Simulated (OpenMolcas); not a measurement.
## Ionisation energies of protactinium

```
Program             : OpenMolcas 26.06
Basis               : ANO-RCC-VQZP [10s9p7d5f3g2h]
Scalar Hamiltonian  : DKH2, point nucleus
Spin-orbit coupling : state interaction with AMFI integrals over the reference wave functions, term energies averaged over their components
```

Active shells in each charge state: the valence f shell, with orbitals averaged over the low states. Where CASPT2's correlated closed shells are named, they are those of the first ion.

A. CASSCF
B. SS-CASPT2, IPEA 0.25 Eh, imaginary shift 0.1 Eh (closed shells correlated: 6s 6p)
C. SS-CASPT2, IPEA 0.25 Eh, imaginary shift 0.1 Eh (closed shells correlated: 5d 6s 6p)
D. SS-CASPT2, IPEA 0 Eh, imaginary shift 0.1 Eh (closed shells correlated: 6s 6p)

Energies in eV between the lowest computed levels, named as in B; reference values from the NIST Atomic Spectra Database with their kind.

| From | To | A | B | C | D | Spin-orbit share in B | Reference |
| --- | --- | --- | --- | --- | --- | --- | --- |
| Pa3+ 5f² ³H₄ | Pa4+ 5f ²F°_5/2 | 29.343 | 30.741 | 31.060 | 30.879 | +0.284 | 30.900 (semi-empirical) |
| Pa4+ 5f ²F°_5/2 | Pa5+ 6p⁶ ¹S₀ | 43.229 | 44.444 | 44.766 | 44.471 | +0.452 | 44.300 (theoretical) |

The lowest level within the active space need not be the ion's true ground level.

° marks odd parity.

The OpenMolcas run behind this needed 14 min of wall time on one thread (processor not recorded).
